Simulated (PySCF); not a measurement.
C₃H₉BO.
InChI=1S/C3H9BO/c1-5-3-2-4/h2-4H2,1H3

Torsions of this conformer, `[BH2:1][CH2:2][CH2:3][O:4][CH3:5]`: B1–C2–C3–O4 179°, C2–C3–O4–C5 180°.

The closed-shell ground state was solved at several levels (PySCF, density fitting, gas phase, non-relativistic). The structure is a single PBE0-D3(BJ)/def2-SVP conformer in the gas phase; no vibrational or solvent corrections.

| level | basis functions | total energy (Eh) | HOMO (eV) | LUMO (eV) | gap (eV) | dipole (D) |
| --- | --- | --- | --- | --- | --- | --- |
| PBE0/def2-TZVP | 209 | -219.5791 | -7.43 | -1.37 | 6.06 | 0.84 |
| KT3/pcSseg-1 | 130 | -223.1261 | -5.98 | -2.29 | 3.69 | 0.85 |
| KT2/pcJ-1 | 225 | -223.4570 | -5.97 | -2.41 | 3.56 | 0.85 |
| PBE0/pcSseg-1 | 130 | -219.4710 | -7.36 | -1.37 | 5.99 | 0.95 |
| PBE0/pcSseg-0 | 63 | -218.9863 | -7.16 | -1.36 | 5.80 | 1.22 |
| B97-D/pcSseg-1 | 130 | -219.5879 | -5.84 | -2.17 | 3.67 | 0.90 |

Question: Estimate the row for HF/pcSseg-1, a basis of 130 functions; the other rows only guide the guess.

Answer: Total energy -218.3158 Eh, HOMO -11.37 eV, LUMO 2.24 eV, gap 13.61 eV, dipole 1.14 D.

Question: Over all these levels, which gives the widest orbital gap and which the narrowest?

Answer: HF/pcSseg-1 (Hartree–Fock, all exact exchange) has the widest, 13.61 eV, and KT2/pcJ-1 (GGA) the narrowest, 3.56 eV. Functional and basis both differ between the two, so the spread mixes both effects.

Question: How much does the basis alone move the frontier levels among the 3 PBE0 rows?

Answer: The HOMO by 0.27 eV and the LUMO by 0.01 eV. By rising basis size (HOMO, LUMO in eV): pcSseg-0 -7.16, -1.36; pcSseg-1 -7.36, -1.37; def2-TZVP -7.43, -1.37.

Question: In the pcSseg-1 basis, how does the gap go with the fixed share of exact exchange?

Answer: B97-D (0 %) 3.67 eV; KT3 (0 %) 3.69 eV; PBE0 (25 %) 5.99 eV; HF (100 %) 13.61 eV. Each rise in the share widens the gap here.

Question: How far do the dipole and the HOMO energy spread over the levels?

Answer: The dipole runs from 0.84 to 1.22 D (mean 0.96 D) and the HOMO from -11.37 to -5.84 eV.

The pairwise dispersion term of B97-D wasn't added to the energies; at a given geometry it leaves orbitals and properties as they are.

Wall time of the runs with 14 atoms in the input: PBE0/pcSseg-0 NMR shielding, 4.5 s; HF/pcSseg-1 NMR shielding, 7.5 s; PBE0/pcSseg-1 NMR shielding, 11 s; KT2/pcJ-1 indirect spin-spin coupling, 20 s; B97-D/pcSseg-1 NMR shielding, 23 s; KT3/pcSseg-1 NMR shielding, 23 s; PBE0/def2-TZVP NMR shielding, 32 s. They ran on one thread of various Arm Neoverse processors. The times give a sense of scale, and aren't a controlled comparison. The hosts were shared with other jobs, which can slow a run.
